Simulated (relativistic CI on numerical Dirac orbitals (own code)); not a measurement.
## Np⁶⁺: 6p photoemission

Computed with this model: Dirac-Coulomb-Breit CI, orbitals from a KLI potential per configuration, model QED (radiative potential, 1s self-energy scaled to tabulated hydrogen-like ionisation energies), valence Slater integrals scaled by 0.8, multiplet model of photoemission in the sudden approximation; configurations [Rn] 5f → [Xe] 4f14 5d10 5f 6s2 6p5; 80 K; Lorentzian 0.8 eV and Gaussian 0.5 eV FWHM. Energies are those of the free ion, without screening or charge transfer. The energies are binding energies and can lie tens of eV above those of solids. S is read from ⟨S²⟩ = S(S + 1).

free ion: ground-state S = 0.50, centroid 94.43 eV. Peaks (eV, height): 89.9 (100), 102.8 (49), 103.9 (38).

Strongest unbroadened transitions for free ion:

```csv
Energy (eV),Relative strength
88.91,33.4
89.72,43.3
89.87,100.0
90.56,72.5
91.24,5.4
91.94,0.0
92.10,12.6
102.73,77.8
103.91,0.1
103.94,55.3
104.21,0.1
```
